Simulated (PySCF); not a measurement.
Computed with core-valence-separated Tamm–Dancoff BHandHLYP/aug-pcX-1 (pcseg-1 on H, def2-SVPD on Al) in PySCF, non-relativistic, gas phase, PBE0-D3(BJ)/def2-SVP geometry. No empirical shift is added; at this level the pattern usually sits a few eV under experiment.

Main lines of an unknown, eV (oscillator strength): C K: 284.3 (0.015), 285.1 (0.020), 285.2 (0.051), 285.3 (0.034), 285.5 (0.029). Listed: the first five lines at most of each edge with a tenth or more of its strongest line's intensity; roots within 0.03 eV on the same or equivalent atoms are summed. Only the lowest roots were sought, and the top ones are left out.

**Question.** Which candidate gives them?
A. `C[C]1([AlH2])CCC1`
B. `C=C[CH2][AlH][CH2]C`
C. `C=[CH][AlH][CH](C)C`
D. `[CH3][Al]1[CH2]CC[CH2]1`

**Answer.** D. 

- `[CH3][Al]1[CH2]CC[CH2]1`: C K: 284.3 (0.015), 285.1 (0.020), 285.2 (0.051), 285.3 (0.034), 285.5 (0.029). First C line listed at 284.3 eV, hole on the ring CH2 carbon.
- `C[C]1([AlH2])CCC1`: C K: 284.7 (0.009), 285.3 (0.022), 285.6 (0.015), 285.6 (0.026), 285.8 (0.016). First C line listed at 284.7 eV, hole on the four-membered-ring carbon.
- `C=[CH][AlH][CH](C)C`: C K: 281.8 (0.047), 282.0 (0.064), 284.3 (0.015), 284.8 (0.017), 285.1 (0.008). First C line listed at 281.8 eV, hole on the alkene CH carbon (1s→π*).
- `C=C[CH2][AlH][CH2]C`: C K: 282.9 (0.067), 283.0 (0.050), 283.7 (0.020), 284.6 (0.007), 284.9 (0.012). First C line listed at 282.9 eV, hole on the alkene CH carbon (1s→π*).

One conformer each; other structures than these candidates weren't tested.

Cost: 4 timed runs behind this (inputs of 17 atoms) took 35 to 69 s of wall time each, on one thread of Intel Xeon at 2.5 GHz (where recorded). Some hosts were shared with other jobs.
